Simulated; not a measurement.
The gradient vanishes at this geometry of TiCl3(OH) (point group Cs).

```xyz
6

Ti     0.1729    -0.1699     0.3212
Cl     1.8113     0.8253    -1.0954
Cl     0.9107    -1.0296     2.2315
Cl     0.6088    -1.4374    -1.6499
O     -1.3907     0.6650     0.2996
H     -2.1130     1.1467    -0.1071
```
Charge 0, spin multiplicity 3.

Task: Is this stationary point a minimum or a saddle point for r2SCAN/def2-TZVP, unrestricted? Give the evidence from the Hessian.

Result: Minimum. Modes (cm⁻¹): 61, 91, 103, 132, 215, 220, 270, 296, 334, 459, 796, 3897. At this level the state lies 3.05 eV above the end found at multiplicity 1. At this point <S²> = 2.01.
